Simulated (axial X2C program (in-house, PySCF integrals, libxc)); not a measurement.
**Potential curves of AtO⁻, with spin–orbit coupling**

Computed with an in-house all-electron X2C program for linear molecules (integrals from PySCF). Two-component (2c) means X2C with spin–orbit coupling and atomic mean-field two-electron Coulomb and Gaunt terms. Basis: At dyall-acv3z [13s15p11d6f1g], O dyall-av3z [7s6p3d2f] (cores contracted in-house); Gaussian nuclei, density fitting, unrestricted open shells. Masses: At 209.987 u, O 15.995 u.

State: Ω = 0 (closed shell). Energies in eV from the fragments at the same level (At- + O). Fits are polynomials in 1 − R0/R over 0.85 to 1.23 times the lowest point R0.

| R (Å) | PBE0 | B3LYP | HF |
| --- | --- | --- | --- |
| 1.8573 | -1.2140 | -1.2142 | 1.6763 |
| 1.9185 | -1.4430 | -1.4787 | 1.4730 |
| 1.9798 | -1.5575 | -1.6268 | 1.3779 |
| 2.0410 | -1.5871 | -1.6878 | 1.3595 |
| 2.1124 | -1.5449 | -1.6798 | 1.4032 |
| 2.1839 | -1.4457 | -1.6119 | 1.4904 |
| 2.2757 | -1.2666 | -1.4686 | 1.6334 |

The state is a single determinant with fixed occupations, the lowest that a limited PBE0 search found. Closed shells are restricted here (equal orbitals for both partners); the stretched side of such a curve lies too high. Dissociation energies refer to the lowest single-determinant-based atoms at the same level and basis. In 2c an atomic determinant is not the ground J level, so De misses part of the atomic spin–orbit lowering. This holds for PBE0, B3LYP. Without a current term, density functionals place determinants with orbital angular momentum somewhat too high. The highest occupied level of some functionals is positive through self-interaction error; at Hartree–Fock it is bound. Hartree–Fock gets electron affinities wrong, so its lowest charge split need not be the true one.

(1) Fit the PBE0 curve near its minimum: give the equilibrium distance, the harmonic wavenumber and the well depth.

(2) What are Re, ωe and De at the B3LYP level?

(3) What are Re, ωe and De at the HF level?

## Answers

(1) At PBE0, 2c: Re = 2.036 Å, ωe ≈ 554 cm⁻¹, De = 1.59 eV to At- + O; Be follows as 0.273 cm⁻¹.

(2) At B3LYP, 2c: Re = 2.068 Å, ωe ≈ 519 cm⁻¹, De = 1.69 eV to At- + O; Be follows as 0.265 cm⁻¹.

(3) At HF, 2c: Re = 2.028 Å, ωe ≈ 526 cm⁻¹, De = -1.36 eV to At- + O; Be follows as 0.276 cm⁻¹.

Time and hardware: 3 timed runs behind this (inputs of 2 atoms) took 6.6 to 11 s of wall time each, on one thread (processor not recorded).
